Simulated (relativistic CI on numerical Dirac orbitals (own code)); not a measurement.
## Pa⁷⁷⁺: q coefficients and field-shift factors

Method of calculation: Dirac-Coulomb-Breit CI, separate exchange-only KLI orbitals for each configuration, derivatives by finite differences, unscaled Slater integrals, QED left out (own radial code, finite nucleus).

Configuration list (outside the closed core [Ne]): 3s²3p², 3s²3p3d, 3s3p³, 3s²3d², 3p⁴, 3s3p²3d, 3p²3d², 3s3p3d². Levels of other configurations are missing.

With x = (α/α₀)² − 1 an excitation energy changes as ω = ω₀ + qx; K = 2q/ω₀ is the relative enhancement. Terms are leading LS components, so labels can repeat. The field-shift factor is F = δν/δ⟨r²⟩ for the transition from the lowest level.

Lowest level 3s²3p² ³P0.

| Level | ω₀ (cm⁻¹) | q (cm⁻¹) | K | F (GHz/fm²) |
| --- | --- | --- | --- | --- |
| 3s²3p² ³P1 | 7856167 | 1.106e+07 | 2.82 | -4790 |
| 3s²3p² ¹D2 | 7949570 | 1.105e+07 | 2.78 | -4820 |
| 3s3p³ ³P°2 | 9877814 | 1.181e+07 | 2.39 | -42100 |
| 3s3p³ ¹P°1 | 10123715 | 1.165e+07 | 2.3 | -31700 |
| 3s²3p3d ³F°2 | 10189778 | 1.123e+07 | 2.2 | -5340 |
| 3s²3p3d ³D°1 | 10740530 | 1.153e+07 | 2.15 | -16400 |
| 3s²3p3d ³P°2 | 12102289 | 1.304e+07 | 2.15 | -5010 |
| 3s²3p3d ³F°3 | 12125407 | 1.305e+07 | 2.15 | -4560 |
| 3s3p²3d ³D1 | 12251150 | 1.201e+07 | 1.96 | -43100 |
| 3s3p²3d ³D2 | 12333400 | 1.203e+07 | 1.95 | -43100 |
| 3s3p²3d ³D3 | 14118443 | 1.382e+07 | 1.96 | -43000 |
| 3s3p²3d ³D2 | 14271108 | 1.386e+07 | 1.94 | -43200 |
| 3s²3p² ³P2 | 15890299 | 2.216e+07 | 2.79 | -9990 |
| 3s²3p² ¹S0 | 16104856 | 2.217e+07 | 2.75 | -9990 |
| 3s3p³ ³D°2 | 17612139 | 2.282e+07 | 2.59 | -46000 |
| 3s3p³ ³D°3 | 17828996 | 2.284e+07 | 2.56 | -46000 |
| 3s3p³ ³P°0 | 17915711 | 2.275e+07 | 2.54 | -40000 |
| 3s3p³ ¹D°2 | 18062928 | 2.265e+07 | 2.51 | -32100 |
| 3s3p³ ³P°1 | 18095588 | 2.273e+07 | 2.51 | -36700 |
| 3s3p³ ³P°1 | 18241036 | 2.29e+07 | 2.51 | -47400 |
| 3s²3p3d ³F°3 | 18465461 | 2.238e+07 | 2.42 | -11000 |
| 3s²3p3d ³P°0 | 18569638 | 2.253e+07 | 2.43 | -17400 |
| 3s²3p3d ³P°1 | 18571765 | 2.258e+07 | 2.43 | -21200 |

At this charge energies of transitions that change n are usually good to better than 1 %, and those within a shell (Δn = 0) to a few per cent.
